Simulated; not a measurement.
A set of 12 reactions (substitution), with CCSD(T)/CBS values in kJ/mol:

```csv
reaction,ΔE
`CC/C=C(\F)Cl` + `C[SiH](O)F` → `CCO[SiH](C)F` + `C=C(F)Cl`,52.5
`[BH2][GaH][CH2]CF` + HCl → `FCCCl` + `[BH2][GaH2]`,63.4
`C=CCSC(F)(F)F` + `N=C[SeH]` → `C=C[Se]C=N` + `CSC(F)(F)F`,2.5
`C/C=C\CCC` + `BC(=O)O` → `BC(=O)OC` + `C/C=C\CC`,43.7
`CC(=N)C[SiH3]` + `C=N` → `C=NC(C)=N` + `C[SiH3]`,-10.8
`OC1=C[Se]1` + H–F → `FC1=C[Se]1` + H₂O,42.4
`CC/C=C(\F)Cl` + H–F → `F/C=C(\F)Cl` + `CC`,82.7
`CBCO` + `[NH]=[Nb]([F])([F])[F]` → `C[N]=[Nb]([F])([F])[F]` + `BCO`,56.3
`C=C[SiH](N)CC` + `[OH][AlH2]` → `C=C[O][AlH2]` + `CC[SiH2]N`,71.9
`C[SiH](F)CO` + `[SH][Sn][Cl]` → `C[S][Sn][Cl]` + `OC[SiH2]F`,64.3
`CCOB(C)F` + `O[CH2][ZnH]` → `CO[CH2][ZnH]` + `COB(C)F`,48.5
`CC(=S)[SiH2]O` + NH₃ → `NC(=S)[SiH2]O` + CH₄,-46.6
```

Calculated with an electronic-structure code (gas phase, PBE0-D4/def2-TZVP geometries, no zero-point term in ΔE). CCSD(T)/CBS is the MP2 limit (def2-TZVPP, def2-QZVPP) plus CCSD(T) − MP2 in def2-TZVPP, frozen cores. This one scheme is used for every species. Double bonds are as drawn, so ΔE can hold a change between cis and trans. Functionals use def2-TZVPP. B3LYP here is the variant with VWN-RPA as its local correlation; programs differ in this. Elements past krypton have def2 core potentials. For Ga, Nb, Se, Sn outer-core shells are correlated without core-valence functions, which leaves a few kJ/mol of doubt a bond. Scalar relativity is left out up to krypton. One conformer a species, not always the lowest. Close contacts that the SMILES don't draw, and that count in the energies: O···B 1.68 Å in `BCO`.

Task: Give the mean, mean absolute and largest difference (level minus CCSD(T)/CBS, kJ/mol) for: PBE-D4, r2SCAN-D4, PBE0-D4, B3LYP-D4, ωB97X-V, PBE, B3LYP, MP2/def2-TZVPP, SCS-MP2/def2-TZVPP, CCSD/def2-TZVPP, HF/def2-QZVPP, MP2/def2-QZVPP, HF/CBS(def2), MP2/CBS(def2). (Estimate.)

Result: the program gave:
| level | mean | mean absolute | largest |
| --- | --- | --- | --- |
| PBE-D4 | -7.3 | 7.3 | -18.7 |
| r2SCAN-D4 | -6.3 | 6.9 | -19.2 |
| PBE0-D4 | -4.4 | 4.8 | -14.5 |
| B3LYP-D4 | -7.2 | 7.6 | -18.7 |
| ωB97X-V | -5.5 | 6.6 | -17.2 |
| PBE | -9.2 | 9.2 | -24.3 |
| B3LYP | -10.1 | 10.7 | -27.4 |
| MP2/def2-TZVPP | 0.2 | 4.8 | -15.8 |
| SCS-MP2/def2-TZVPP | -3.1 | 3.1 | -13.6 |
| CCSD/def2-TZVPP | -1.4 | 2.5 | -6.3 |
| HF/def2-QZVPP | -8.2 | 13.9 | -28.5 |
| MP2/def2-QZVPP | 1.1 | 4.9 | -12.5 |
| HF/CBS(def2) | -8.3 | 13.9 | -28.7 |
| MP2/CBS(def2) | 1.9 | 5.3 | 12.4 |

The largest T1 diagnostic in the set is 0.021, for `[NH]=[Nb]([F])([F])[F]` (customary mark 0.02).

CCSD(T)/CBS is a level of theory with its own doubt, and the functionals carry their triple-zeta basis error, so these figures describe this set and don't rank the functionals.

Wall-clock times of runs on species here (2 to 18 atoms): PBE-D4/def2-TZVPP single point (46 runs), 0.2 to 8 s each on 2 to 4 threads, plus one NVIDIA H100 GPU for 5 of the runs; r2SCAN-D4/def2-TZVPP single point (46 runs), 0.45 to 12 s each on 2 to 4 threads, plus one NVIDIA H100 GPU for 5 of the runs; MP2/def2-QZVPP single point (32 runs), 3.9 to 54 s each on 2 to 4 threads, plus one NVIDIA H100 GPU for 5 of the runs; PBE0-D4/def2-TZVP vibrational analysis (31 runs), 0.8 s to 5.6 min each on 2 to 4 threads. They ran on various AMD EPYC, Arm Neoverse and Intel Xeon processors (where recorded). Some hosts and some GPUs were shared, and the program was a development build.
